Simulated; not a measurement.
A made-up structure of C2H3BS, closed shell:

```xyz
7
angstrom
B 0.2555 0.0248 0.1138
C -0.5017 -0.6228 1.1354
C -1.2346 -1.7738 1.4659
S -0.7121 0.8823 -1.1722
H 1.0375 -0.6664 -0.3691
H 0.8678 0.8119 0.6865
H 0.3472 1.3412 -1.8611
```

It is relaxed with PBE-D4/def2-SVP and then PBE0-D4/def2-TZVP. Atoms count as bonded within 1.22 times the sum of their covalent radii (H–H: 0.88 Å). The end point is not checked to be a true minimum.

**Question.** Does its bonding change? (Judge from chemistry; the calculation decides.)

**Answer.** By the calculation: Yes. Formed: H5–H6; broken: B1–H5, B1–H6.

Where it ends: The first stage lowers the energy by 2.30 eV in 22 steps. It ends as a complex of C₂HBS ([C][C][B][SH]) + H₂:
B1  (-1.106, 0.014, -0.165)
C2  (-1.210, -0.796, 0.939)
C3  (-1.255, -1.543, 1.966)
S4  (-1.012, 1.036, -1.565)
H5  (2.403, 0.265, -0.061)
H6  (1.908, -0.091, 0.371)
H7  (0.333, 1.113, -1.486)
(Å)

Labels in which every atom is bracketed show which atoms are joined, not bond orders.

For scale, one of the runs: PBE0-D4/def2-TZVP relaxation, 148 basis functions, launched by `dft run in.yaml --threads 2 --pin off --events-out ev --progress --plain --max-ram 4352MiB`. The run took about 14 s on 2 CPU threads of an Arm Neoverse V2 (shared host).
